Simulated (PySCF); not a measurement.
**NMR parameters of Cu(CO)(CN)**

Cu(CO)(CN), C2CuNO, point group C∞v.

Cartesian coordinates in Å; atom numbers follow the order of the lines, from 1:
```xyz
5

Cu   -0.002    0.016    0.019
C     0.005    0.018    1.861
O     0.010    0.009    2.988
C    -0.006   -0.012   -1.852
N    -0.007   -0.031   -3.016
```

GIAO calculations in PySCF 2.14.0 with density-fitted response routines on the PBE0-D3(BJ)/def2-SVP structure: isolated species, non-relativistic, equivalent atoms averaged; basis pcSseg-1 (pcSseg-2 on Cu).

**Question.** Give the isotropic shieldings (ppm) with B3LYP, PBE, PBE0.

**Answer.** 
```csv
atoms,environment,B3LYP,PBE,PBE0
Cu1,Cu bonded to 2 C,945,731,986
O3,oxygen bonded to C,-48.5,-31.2,-48.6
N5,nitrogen bonded to C,-100.7,-92.2,-98.4
C2,"carbon bonded to Cu, O",5.1,15.9,8.4
C4,"carbon bonded to Cu, N",45.6,51.1,48.4
HOMO–LUMO gap (eV),–,4.98,3.14,5.49
```

**Question.** And the chemical shifts, against references computed in the same way?

**Answer.** 
```json
{"atoms": "O3", "nucleus, reference": "$^{17}$O, H2O", "B3LYP": "382.5", "PBE": "365.9", "PBE0": "383.2"}
{"atoms": "N5", "nucleus, reference": "$^{15}$N, NH3", "B3LYP": "364.3", "PBE": "357.2", "PBE0": "364.1"}
{"atoms": "C2", "nucleus, reference": "$^{13}$C, TMS", "B3LYP": "174.2", "PBE": "164.1", "PBE0": "176.0"}
{"atoms": "C4", "nucleus, reference": "$^{13}$C, TMS", "B3LYP": "133.6", "PBE": "129.0", "PBE0": "136.1"}
```

**Question.** Which part of the shielding of Cu1 depends on the functional?

**Answer.** Diamagnetic: B3LYP 2406, PBE 2405, PBE0 2406 ppm; paramagnetic: B3LYP -1462, PBE -1674, PBE0 -1420 ppm. The diamagnetic part, set mainly by inner electrons, hardly moves; the paramagnetic part goes with low-lying magnetically allowed excitations and carries the spread.

**Question.** What couplings does PBE/pcJ-1 (pcSseg-1 on Cu) give?

**Answer.** $^{1}J$(C2,O3) = 22.3, $^{1}J$(C4,N5) = -5.2, $^{2}J$(C2,C4) = 25.9 Hz (averaged over equivalent pairs; isotopes $^{13}$C, $^{17}$O, $^{15}$N).

Unscaled 17O shifts of doubly bonded oxygen tend to come out too high, by tens of ppm or more. Experimental scales use liquid or dissolved standards, which lie at an offset from isolated NH3 (liquid NH3: subtract about 20 ppm) and H2O (liquid H2O: subtract about 36 ppm). Unscaled 15N shifts of sp2 nitrogen come out 20 to 40 ppm too high even then.

Wall-clock times with 5 atoms in the input: B3LYP/pcSseg-1 Cu:pcSseg-2 NMR shielding, 9.6 s; PBE0/pcSseg-1 Cu:pcSseg-2 NMR shielding, 13 s; PBE/pcSseg-1 Cu:pcSseg-2 NMR shielding, 17 s; PBE/pcJ-1 Cu:pcSseg-1 indirect spin-spin coupling, 18 s. They ran on one thread (processor not recorded). Each time covers all that its run computed.
